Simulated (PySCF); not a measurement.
r2SCAN on Po⁻ (polonium, charge -1), [Xe] 4f14 5d10 6s2 6p5, 2P determinant. Calculation: PySCF 2.14, in aug-cc-pVTZ-DK3 (9s8p6d3f, 84 functions); scalar relativity by spin-free X2C-1e.

```
cycle= 1 E= -22195.6710383642  delta_E= -0.0102  |g|= 0.0165  |ddm|= 0.47
cycle= 2 E= -22195.6711705159  delta_E= -0.000132  |g|= 0.0136  |ddm|= 0.087
cycle= 3 E= -22195.6712934365  delta_E= -0.000123  |g|= 0.00583  |ddm|= 0.0315
cycle= 4 E= -22195.67130586  delta_E= -1.24e-05  |g|= 0.000744  |ddm|= 0.00788
cycle= 5 E= -22195.6713069275  delta_E= -1.07e-06  |g|= 0.000148  |ddm|= 0.00437
cycle= 6 E= -22195.6713070028  delta_E= -7.53e-08  |g|= 4.12e-05  |ddm|= 0.00129
cycle= 7 E= -22195.6713070085  delta_E= -5.68e-09  |g|= 5.07e-06  |ddm|= 0.00043
cycle= 8 E= -22195.6713070086  delta_E= -9.82e-11  |g|= 7.23e-07  |ddm|= 6.58e-05
converged SCF energy = -22195.6713070086  <S^2> = 0.75710099  2S+1 = 2.0070884
```

Highest occupied orbital energy: 0.601 eV; ⟨L²⟩ = 2.04; populations by l: s 12.00, p 29.00, d 30.00, f 14.00.

Question: Can this result be used?

Answer: With care. The calculation finished and met its thresholds. Spin-orbit coupling, absent here, splits the open shell strongly. At r2SCAN the highest occupied level has a positive energy, so only the finite basis holds that electron; in a semilocal or global hybrid functional this comes from self-interaction and does not mean that the real anion is unbound.
